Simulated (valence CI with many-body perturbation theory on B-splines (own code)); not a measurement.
Energy levels of Ts34+

Level of theory: configuration interaction combined with many-body perturbation theory (CI+MBPT): five valence electrons over a frozen Dirac-Fock core [Xe] 4f14 5d10, radial functions for each j: 7 s, 7 p, 7 d, 7 f, 4 g, 2 h, with the one-electron correlation potential Σ1 (screened to all orders), the two-electron term Σ2, the three-electron term Σ3, Breit, model QED; selected single and double excitations, second order for the rest, scaled by the run's own slope (own B-spline code, finite nucleus).

No measured spectrum was set against this ion. As an estimate, large intervals hold to a few tenths of a per cent, small ones and those within an open d or f shell to about a per cent. Among the levels kept, up to 890 cm⁻¹ of a level comes from second order outside the variational space, and about a tenth of that is noise between levels of different J, which matters for small intervals. The start configuration was taken from a lighter ion of the sequence.

Levels 136 to 180 of 214, with energies above the lowest level, (5f5/2^5) J=5/2. "Leading %" is the weight of the configuration and term that name the level; weights of strongly mixed levels are sums over their largest components and can fall short. In the jj column 3d3/2^4 stands for four electrons in 3d with j = 3/2. Lifetimes count E1, E2, E3, M1 and M2 decay at the calculated energies, and are blank where another channel may lead or the interval is too uncertain; long ones can be off by a factor of two.

| No. | Configuration | Term | J | E (eV) | Leading % | g | Lifetime | Leading jj |
| --- | --- | --- | --- | --- | --- | --- | --- | --- |
| 136 | 5f5 | 2H° | 9/2 | 37.034 | 33 | 1.037 | 12.3 μs | 5f5/2^3 5f7/2^2 (56 %) |
| 137 | 5f5 | 2D° | 3/2 | 37.148 | 27 | 1.394 | 24.1 μs | 5f5/2^2 5f7/2^3 (89 %) |
| 138 | 5f5 | 2H° | 11/2 | 37.207 | 38 | 1.042 |  | 5f5/2^2 5f7/2^3 (94 %) |
| 139 | 5f4 6s | 4M | 17/2 | 37.241 | 31 | 1.117 | 7.92 μs | 5f5/2^2 5f7/2^2 6s (91 %) |
| 140 | 5f5 | 4F° | 5/2 | 37.348 | 23 | 1.072 | 16.3 μs | 5f5/2^2 5f7/2^3 (88 %) |
| 141 | 5f5 | 2L° | 15/2 | 37.561 | 41 | 1.052 | 23.8 μs | 5f5/2^2 5f7/2^3 (96 %) |
| 142 | 5f4 6s | 6F | 7/2 | 37.624 | 19 | 1.011 | 4.73 μs | 5f5/2^2 5f7/2^2 6s (93 %) |
| 143 | 5f4 6s | 6F | 9/2 | 37.681 | 23 | 1.116 | 4.44 μs | 5f5/2^2 5f7/2^2 6s (91 %) |
| 144 | 5f3 6s2 | 4G° | 5/2 | 37.695 | 26 | 0.866 | 6.17 μs | 5f5/2^3 6s^2 (62 %) |
| 145 | 5f4 6s | 6F | 5/2 | 37.755 | 39 | 1.087 | 2.84 μs | 5f5/2^2 5f7/2^2 6s (92 %) |
| 146 | 5f5 | 2O° | 23/2 | 37.788 | 100 | 1.040 | 203 μs | 5f5/2^2 5f7/2^3 (100 %) |
| 147 | 5f4 6s | 6F | 3/2 | 37.854 | 37 | 1.067 | 5.06 μs | 5f5/2^2 5f7/2^2 6s (92 %) |
| 148 | 5f5 | 2G° | 9/2 | 38.045 | 29 | 1.067 | 34.1 μs | 5f5/2^2 5f7/2^3 (79 %) |
| 149 | 5f4 6s | 4I | 11/2 | 38.062 | 35 | 1.118 | 3.37 μs | 5f5/2^2 5f7/2^2 6s (94 %) |
| 150 | 5f5 | 4I° | 13/2 | 38.099 | 53 | 1.075 | 30.1 μs | 5f5/2^2 5f7/2^3 (95 %) |
| 151 | 5f5 | 2F° | 7/2 | 38.212 | 42 | 1.092 | 28.9 μs | 5f5/2^2 5f7/2^3 (94 %) |
| 152 | 5f5 | 4F° | 5/2 | 38.220 | 19 | 1.118 | 17.7 μs | 5f5/2^2 5f7/2^3 (88 %) |
| 153 | 5f4 6s | 4I | 13/2 | 38.262 | 41 | 0.990 | 2.71 μs | 5f5/2^2 5f7/2^2 6s (97 %) |
| 154 | 5f4 6s | 4F | 9/2 | 38.340 | 20 | 1.128 | 3.15 μs | 5f5/2^2 5f7/2^2 6s (92 %) |
| 155 | 5f4 6s | 6S | 5/2 | 38.606 | 37 | 1.459 | 2.12 μs | 5f5/2^2 5f7/2^2 6s (87 %) |
| 156 | 5f4 6s | 4P | 1/2 | 38.612 | 62 | 1.717 | 1.73 μs | 5f5/2^2 5f7/2^2 6s (96 %) |
| 157 | 5f5 | 2P° | 3/2 | 38.788 | 31 | 1.022 | 7.04 μs | 5f5/2^2 5f7/2^3 (91 %) |
| 158 | 5f5 | 2H° | 11/2 | 38.850 | 25 | 1.045 | 15.0 μs | 5f5/2^2 5f7/2^3 (90 %) |
| 159 | 5f5 | 4I° | 9/2 | 38.912 | 37 | 0.971 | 9.77 μs | 5f5/2^2 5f7/2^3 (78 %) |
| 160 | 5f4 6s | 4M | 15/2 | 38.941 | 33 | 1.002 | 5.16 μs | 5f5/2^2 5f7/2^2 6s (99 %) |
| 161 | 5f5 | 4H° | 13/2 | 39.031 | 39 | 1.092 | 48.2 μs | 5f5/2^2 5f7/2^3 (94 %) |
| 162 | 5f5 | 2G° | 7/2 | 39.053 | 46 | 1.007 | 6.57 μs | 5f5/2^2 5f7/2^3 (84 %) |
| 163 | 5f5 | 2L° | 17/2 | 39.173 | 87 | 1.053 | 53.8 μs | 5f5/2^2 5f7/2^3 (96 %) |
| 164 | 5f5 | 2I° | 11/2 | 39.252 | 48 | 1.013 |  | 5f5/2^2 5f7/2^3 (94 %) |
| 165 | 5f4 6s | 4G | 7/2 | 39.394 | 29 | 0.998 | 825 ns | 5f5/2^2 5f7/2^2 6s (93 %) |
| 166 | 5f4 6s | 4M | 19/2 | 39.404 | 62 | 1.086 | 14.9 μs | 5f5/2^2 5f7/2^2 6s (99 %) |
| 167 | 5f4 6s | 4F | 3/2 | 39.504 | 37 | 0.508 | 3.87 μs | 5f5/2^2 5f7/2^2 6s (96 %) |
| 168 | 5f4 6s | 4F | 9/2 | 39.556 | 27 | 1.185 | 4.69 μs | 5f5/2^2 5f7/2^2 6s (88 %) |
| 169 | 5f4 6s | 4F | 5/2 | 39.578 | 46 | 0.930 | 1.95 μs | 5f5/2^2 5f7/2^2 6s (97 %) |
| 170 | 5f4 6s | 4L | 17/2 | 39.785 | 50 | 1.057 | 16.3 μs | 5f5/2^2 5f7/2^2 6s (97 %) |
| 171 | 5f5 | 2D° | 3/2 | 39.923 | 40 | 0.882 | 2.02 μs | 5f5/2^3 5f7/2^2 (48 %) |
| 172 | 5f5 | 2H° | 9/2 | 39.943 | 29 | 1.032 | 11.4 μs | 5f5/2^2 5f7/2^3 (89 %) |
| 173 | 5f4 6s | 4H | 11/2 | 39.989 | 40 | 1.087 | 3.68 μs | 5f5/2^2 5f7/2^2 6s (93 %) |
| 174 | 5f5 | 2K° | 15/2 | 40.014 | 52 | 1.073 | 39.1 μs | 5f5/2^2 5f7/2^3 (92 %) |
| 175 | 5f5 | 2F° | 5/2 | 40.070 | 36 | 1.036 | 9.09 μs | 5f5/2^2 5f7/2^3 (79 %) |
| 176 | 5f5 | 4G° | 7/2 | 40.142 | 34 | 1.169 | 21.0 μs | 5f5/2^2 5f7/2^3 (92 %) |
| 177 | 5f4 6s | 4I | 13/2 | 40.206 | 45 | 1.090 | 6.38 μs | 5f5/2^2 5f7/2^2 6s (97 %) |
| 178 | 5f4 6s | 4F | 7/2 | 40.243 | 33 | 1.186 | 1.52 μs | 5f5/2^2 5f7/2^2 6s (87 %) |
| 179 | 5f4 6s | 4F | 3/2 | 40.338 | 35 | 1.016 | 1.18 μs | 5f5/2^2 5f7/2^2 6s (98 %) |
| 180 | 5f4 6s | 2L | 15/2 | 40.609 | 48 | 0.989 | 2.37 μs | 5f5/2^2 5f7/2^2 6s (95 %) |

Where two levels of one J and parity lie close, their mixing, g and order are uncertain.

Time and hardware: the calculation behind this took 22 min on one thread of Intel Xeon at 2.3 GHz. The host was shared, so the time is rough.
